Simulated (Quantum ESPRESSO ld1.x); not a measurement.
Species: Bk XI. Configuration: [Hg] 5f5 6p2. All-electron calculation, Dirac Kohn-Sham, PBEsol, spin-unpolarised, spherical densities, point nucleus; open shells are shared between the two j in proportion to 2j + 1. Program: ld1.x of Quantum ESPRESSO 7.5.

Radial electron density D(r) = 4 pi r^2 rho(r):

r (bohr)  D(r) (e/bohr)
0.001476          49.49
0.001718          58.48
0.002             68.57
0.002328          79.68
0.002689          90.99
0.00313           103.5
0.003644          116.0
0.004242          128.1
0.004899          138.3
0.005703          147.1
0.00664           153.0
0.00773           155.5
0.008927          154.4
0.01039           150.1
0.0121            144.0
0.01408           138.0
0.0164            135.0
0.01894           137.0
0.02204           145.5
0.02566           159.5
0.02988           175.3
0.0345            186.8
0.04017           190.1
0.04676           182.4
0.05444           168.1
0.06287           156.7
0.07319           155.9
0.0852            168.0
0.09919           183.1
0.1146            186.0
0.1334            169.0
0.1553            140.4
0.1807            120.7
0.2087            121.7
0.243             134.2
0.2829            136.5
0.3293            116.4
0.3834            84.25
0.4428            59.86
0.5155            48.62
0.6001            45.94
0.6986            41.99
0.8068            34.31
0.9392            24.80
1.093             16.73
1.273             10.67
1.47              6.337
1.711             3.074
1.992             1.167
2.319            0.3290
2.679           0.07164
3.118          0.009559
3.63          0.0007877

D(r) has 4 maxima, at r = 0.00792, 0.0389, 0.109, 0.267 bohr, and minima at 0.0167, 0.0687, 0.193 bohr, inside which lie 2.09, 10.85, 30.27 electrons.

The run behind this took 1.3 s of wall time on one thread (processor not recorded).
